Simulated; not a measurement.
Harmonic frequencies (cm⁻¹) at PBE0-D4/def2-TZVP from the program: 79, 119, 135, 301, 320, 353, 415, 537, 569, 600, 607, 699, 785, 825, 835, 856, 1252, 1341, 1451, 1454, 1917, 2096, 3060, 3065, 3147, 3151, 3158.

(1) Which molecule is it?
A. `O[SiH2][SiH2]CCl`
B. `C=C([SeH])B[SiH3]`
C. `[CH3][GeH]1[CH2][AlH]1`
D. `NC(F)O[SiH3]`

Results:

(1) C.

Wall times of runs on species here: PBE0-D4/def2-TZVP vibrational analysis (4 runs), 1.9 to 4.6 min each. They ran on 4 threads of Intel Xeon Platinum 8375C (where recorded). Some shared hosts; development build.
